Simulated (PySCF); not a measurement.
**Isomers of C7H9N: computed energies against enthalpies of formation**

**Measured values to compare with.**

CRC Handbook of Chemistry and Physics lists, for the gas at 298.15 K: enthalpy of formation of `Cc1ccc(N)cc1` (p-toluidine) 55.3 kJ/mol; enthalpy of formation of `Cc1ccccc1N` 56.4 kJ/mol; enthalpy of formation of `NCc1ccccc1` (benzylamine) 94.4 kJ/mol.

How close the calculation comes is told at the end.

Differences of these values give the isomerisation enthalpies. Geometries: PBE0-D3(BJ)/def2-SVP; runs in PySCF, gas phase, with a dispersion term only where the level names one. Total electronic energies (Eh):

```tsv
SMILES	PBE0-D3(BJ)/def2-SVP
Cc1ccc(N)cc1	-326.31616
Cc1ccccc1N	-326.31775
NCc1ccccc1	-326.30108
```

Geometry of `Cc1ccc(N)cc1` (Å):
```
atom  x, y, z in Å
C1    -2.6172   -0.3817    0.0525
C2    -1.1264   -0.2022    0.0295
C3    -0.3859   -0.3847   -1.1437
C4     0.9900   -0.1891   -1.1820
C5     1.6927    0.2013   -0.0306
N6     3.0681    0.3469   -0.0477
C7     0.9576    0.3834    1.1517
C8    -0.4183    0.1835    1.1729
H9    -2.9718   -0.6818    1.0498
H10   -3.1421    0.5526   -0.2116
H11   -2.9423   -1.1496   -0.6653
H12   -0.9004   -0.6909   -2.0595
H13    1.5359   -0.3484   -2.1163
H14    3.4844    0.5229   -0.9526
H15    3.4622    0.9235    0.6839
H16    1.4778    0.6782    2.0676
H17   -0.9585    0.3326    2.1126
```

Geometry of `Cc1ccccc1N` (Å):
```
atom  x, y, z in Å
C1    -2.0059   -1.0522   -0.2168
C2    -0.5753   -0.6263   -0.0800
C3     0.4686   -1.5514   -0.1085
C4     1.8010   -1.1666    0.0336
C5     2.0975    0.1831    0.2088
C6     1.0766    1.1270    0.2359
C7    -0.2654    0.7423    0.0934
N8    -1.2807    1.6790    0.1738
H9    -2.6081   -0.7232    0.6473
H10   -2.0906   -2.1448   -0.2916
H11   -2.4796   -0.6264   -1.1204
H12    0.2223   -2.6087   -0.2436
H13    2.5969   -1.9136    0.0086
H14    3.1343    0.5098    0.3226
H15    1.3143    2.1860    0.3723
H16   -2.1416    1.4533   -0.3067
H17   -1.0016    2.6425    0.0445
```

Geometry of `NCc1ccccc1` (Å):
```
atom  x, y, z in Å
N1     2.753   -0.138    0.462
C2     1.843    0.894   -0.008
C3     0.394    0.476   -0.104
C4    -0.108   -0.113   -1.270
C5    -1.423   -0.569   -1.336
C6    -2.262   -0.441   -0.229
C7    -1.778    0.147    0.939
C8    -0.462    0.601    0.997
H9     2.692   -0.951   -0.150
H10    2.451   -0.467    1.378
H11    2.191    1.237   -0.997
H12    1.929    1.763    0.665
H13    0.544   -0.210   -2.145
H14   -1.797   -1.022   -2.257
H15   -3.294   -0.795   -0.279
H16   -2.432    0.259    1.807
H17   -0.089    1.069    1.914
```

Zero-point and thermal terms are left out, so the computed numbers are electronic energies.

## Comparison

Relative to `Cc1ccc(N)cc1`, the lowest by measurement, in kJ/mol (measured: enthalpies at 298.15 K; computed: electronic energies):

```
      SMILES  measured  PBE0-D3(BJ)/def2-SVP
Cc1ccc(N)cc1       0.0                   0.0
  Cc1ccccc1N       1.1                  -4.2
  NCc1ccccc1      39.1                  39.6
```

Measured values: 55.3 kJ/mol (298.15 K; CRC Handbook of Chemistry and Physics) for the first row; the others come from the same table. Mean unsigned miss over the other isomers: PBE0-D3(BJ)/def2-SVP 2.9 kJ/mol. PBE0-D3(BJ)/def2-SVP puts another isomer lowest. The two lowest measured values lie only 1.1 kJ/mol apart, so their order may not be settled by the table. One conformer stands for `Cc1ccccc1N` and `NCc1ccccc1`, not necessarily the lowest, while the measurement averages over conformers. Where a level misses, the cause wasn't examined.

Run times: 3 timed runs behind this (PBE0-D3(BJ)/def2-SVP geometry optimisation; inputs of 17 atoms) took 38 s to 1.8 min of wall time each, on one thread of AMD EPYC 9R14 or Arm Neoverse N1 (where recorded). Some hosts were shared, so the times are rough.
